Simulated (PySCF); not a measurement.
C6H6O, SMILES C#CC1=C(C)CO1. The structure is a stationary point at PBE-D3(BJ)/def2-SVP. The structure was generated by enumeration, and PubChem lists no compound with its InChIKey, so it may never have been made.

All values below come from PBE-D3(BJ)/def2-SVP in PySCF.

Harmonic wavenumbers (cm⁻¹): 129, 130, 170, 243, 295, 379, 510, 588, 626, 641, 684, 715, 903, 905, 925, 1010, 1056, 1066, 1160, 1232, 1298, 1353, 1392, 1399, 1405, 1683, 2148, 2946, 2979, 3006, 3043, 3068, 3406. Rotational constants (GHz): 4.376, 2.191, 1.488; symmetry number 1.

Question: Work out the zero-point energy and the ideal-gas rigid-rotor harmonic-oscillator thermochemistry at 298.15 K and 1 atm.

Answer: ZPE = ½ Σ hcν = ½ × 42489 cm⁻¹ = 60.74 kcal/mol. H − E(el) = 65.90 kcal/mol. Entropy in cal/(mol K): translation 39.54, rotation 27.51, vibration 15.95, total 83.00. G − E(el) = 41.15 kcal/mol. Cp = 28.03 cal/(mol K). Modes under 150 cm⁻¹ make the vibrational entropy uncertain.
